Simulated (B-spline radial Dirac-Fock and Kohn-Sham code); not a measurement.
Ds⁸⁷⁺: scattering cross sections and density moments

System: the Ds⁸⁷⁺ ion, configuration [Ar] 3d5 (predicted ground configuration).

Model: Dirac-Fock densities. Program: an atomic code on a B-spline grid.

```
Sum of ⟨r⟩                          : 1.756 bohr
Sum of ⟨r²⟩                         : 0.1954 bohr²
Sum of ⟨1/r⟩                        : 833.50 per bohr
Langevin diamagnetic susceptibility : -0.155 × 10⁻⁶ cm³/mol
Lamb shielding (α²/3)Σ⟨1/r⟩         : 14790 ppm
```

Coherent scattering is the Thomson cross section weighted by f₀², without anomalous dispersion; incoherent scattering is Klein-Nishina weighted by S. The Lamb formula is the non-relativistic shielding expression. Electron correlation is left out. A dash stands where the photon energy is too low for the impulse approximation behind that column.

| hν (keV) | coherent (b) | incoherent (b) | incoherent per electron (b) |
| --- | --- | --- | --- |
| 1 | 351.8 | – | – |
| 2 | 351.3 | – | – |
| 8.0478 | 342.8 | – | – |
| 20 | 301.8 | – | – |
| 30 | 254.9 | – | – |
| 50 | 169.6 | – | – |
| 200 | 27.00 | 6.563 | 0.285 |
| 500 | 5.883 | 5.821 | 0.253 |

Values without a named source are computed, but for edge energies of neutral atoms, which are taken from tables.
